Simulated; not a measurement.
Species: Cu. Configuration: [Ar] 3d10 4s1 (the NIST ground configuration).

Calculated with a radial shooting solver on a logarithmic mesh with Libxc functionals: non-relativistic Kohn-Sham, exchange-only LDA, spin-polarised, spherical densities, point nucleus; open shells are filled with parallel spins first.

Energy parts (eV):
part                   energy
total              -44497.126
kinetic             44497.126
electron-nucleus  -106705.491
Hartree             19391.754
exchange            -1680.514

Orbitals (lengths in bohr, moments of r in powers of bohr):
| orbital | occ. | eigenvalue (eV) | <r> |
|---|---|---|---|
| 1s up | 1 | -8726.910 | 0.05298 |
| 1s down | 1 | -8726.880 | 0.05298 |
| 2s up | 1 | -1036.292 | 0.2392 |
| 2s down | 1 | -1036.373 | 0.2392 |
| 2p up | 3 | -909.4434 | 0.2080 |
| 2p down | 3 | -909.4996 | 0.2080 |
| 3s up | 1 | -108.9912 | 0.7242 |
| 3s down | 1 | -109.0992 | 0.7237 |
| 3p up | 3 | -69.5998 | 0.7557 |
| 3p down | 3 | -69.6851 | 0.7545 |
| 3d up | 5 | -4.2846 | 1.073 |
| 3d down | 5 | -4.1139 | 1.025 |
| 4s up | 1 | -4.3217 | 3.013 |
| 4s down | 0 | -2.8642 | 3.059 |

The highest occupied level is 3d down at -4.114 eV. The electron density at the nucleus is 1.657e+04 e/bohr^3. Spin moment in Bohr magnetons: 1. The density falls to 0.001 e/bohr^3 at r = 4.14 bohr. Summed over all electrons, <r^2> = 32.33 bohr^2, which gives a Langevin (diamagnetic) susceptibility term of -25.6 x 10^-6 cm^3/mol.

Time and hardware: the run behind this took 0.17 s of wall time on one thread (processor not recorded).
